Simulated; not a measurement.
Reactions of `CO[SiH](C)S`.

Isolated molecules relaxed with PBE0-D4/def2-TZVP; ΔE leaves out vibrations. CCSD(T)/CBS adds triple-zeta CCSD(T) − MP2 to the extrapolated MP2 energy (def2 sets, frozen cores). This one scheme is used for every species. Functionals use def2-TZVPP. For Se outer-core shells are correlated without core-valence functions, which leaves a few kJ/mol of doubt a bond. Scalar relativity is left out up to krypton. Each species was taken in one conformer, which may not be the lowest.

| reaction | MP2/CBS(def2) (kJ/mol) | r2SCAN-D4 (kJ/mol) | HF/CBS(def2) (kJ/mol) | PBE0-D4 (kJ/mol) |
| --- | --- | --- | --- | --- |
| `CO[SiH](C)S` + H₂ → `CO[SiH2]S` + CH₄ | -4 | -7 | -36 | -9 |
| `CO[SiH](C)S` + `C#N` → `C[SiH](S)C#N` + CH₃OH | 63 | 62 | 66 | 56 |
| `CO[SiH](C)S` + HCl → `CO[SiH](S)Cl` + CH₄ | -106 | -103 | -108 | -99 |
| `CO[SiH](C)S` + `[SiH3]C=[Se]` → `CO[SiH](C)[SiH3]` + `SC=[Se]` | 90 | 66 | 96 | 65 |
| `CO[SiH](C)S` + `N[SiH](O)O` → `CN[SiH](O)O` + `CO[SiH2]S` | 104 | 101 | 84 | 97 |
| `CO[SiH](C)S` → `CSC(O)[SiH3]` | 278 | 275 | 294 | 266 |
| `CO[SiH](C)S` → `OCSC[SiH3]` | 255 | 252 | 270 | 242 |
| `CO[SiH](C)S` + `C=NC(=N)S` → `C[SiH](S)S` + `C=NC(=N)OC` | 12 | 5 | 2 | -2 |
| `CO[SiH](C)S` → `[SiH3]OCCS` | 165 | 167 | 148 | 163 |
| `CO[SiH](C)S` → `CO[SiH2]SC` | 63 | 65 | 60 | 62 |

(1) Give the CCSD(T)/CBS values in the same order. (Best estimate.)

Largest T1 diagnostic: 0.017, for `SC=[Se]`.

## Answers

(1) The calculation gave: -9, 63, -100, 87, 99, 273, 250, 8, 159, 63 kJ/mol.

Wall times of runs on species here (2 to 15 atoms): PBE0-D4/def2-TZVPP single point (21 runs), 0.05 to 12 s each on 2 to 4 threads, plus one NVIDIA H100 GPU for 3 of the runs; PBE0-D4/def2-TZVP vibrational analysis (16 runs), 0.15 s to 4.7 min each on 2 to 4 threads, plus one NVIDIA H100 GPU for 3 of the runs. They ran on various AMD EPYC, Arm Neoverse and Intel Xeon processors (where recorded). Some hosts and some GPUs were shared, and the program was a development build.
